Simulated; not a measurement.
Consider the ligand exchange at the Si–S bond: `CO[SiH](F)SC` + `[OH][GeH3]` → `CO[SiH](F)[O][GeH3]` + CH₃SH.

Isolated molecules relaxed with PBE0-D4/def2-TZVP; ΔE leaves out vibrations. CCSD(T)/CBS adds triple-zeta CCSD(T) − MP2 to the extrapolated MP2 energy (def2 sets, frozen cores). This one scheme is used for every species. Functionals use def2-TZVPP. B3LYP here is the variant with VWN-RPA as its local correlation; programs differ in this. For Ge outer-core shells are correlated without core-valence functions, which leaves a few kJ/mol of doubt a bond. Scalar relativity is left out up to krypton. One conformer a species, not always the lowest.

Task: Is it downhill or uphill in electronic energy at CCSD(T)/CBS, and by how much? (Best estimate.)

Result: The calculation gave: Downhill: ΔE = -17.9 kcal/mol.

Task: What do these levels give: PBE-D4, PBE0-D4, B2PLYP, PBE0, B3LYP, CCSD/CBS(def2)? (Estimate.)

Result: Computed: PBE-D4 -13.5, PBE0-D4 -15.4, B2PLYP -18.7, PBE0 -15.7, B3LYP -18.6, CCSD/CBS(def2) -19.0 kcal/mol.

Largest T1 diagnostic among the species: 0.012.

From PBE to PBE0 (25 % exact exchange), in def2-TZVPP and without D4, ΔE moves by −1.8 kcal/mol. In def2-TZVPP, CCSD(T) changes the Hartree–Fock value by +4.8 kcal/mol (the triples alone add +1.1 kcal/mol) and MP2 changes it by +5.9 kcal/mol.

Wall-clock times of runs on species here (6 to 13 atoms): PBE0-D4/def2-TZVPP single point (4 runs), 0.35 to 4.3 s each on 2 to 4 threads, plus one NVIDIA H100 GPU for 2 of the runs; PBE0-D4/def2-TZVP relaxation (4 runs), 2.2 to 32 s each on 2 to 4 threads, plus one NVIDIA H100 GPU for 2 of the runs. They ran on AMD EPYC 7R13 or Intel Xeon 6975P-C (where recorded). Some hosts and some GPUs were shared, and the program was a development build.
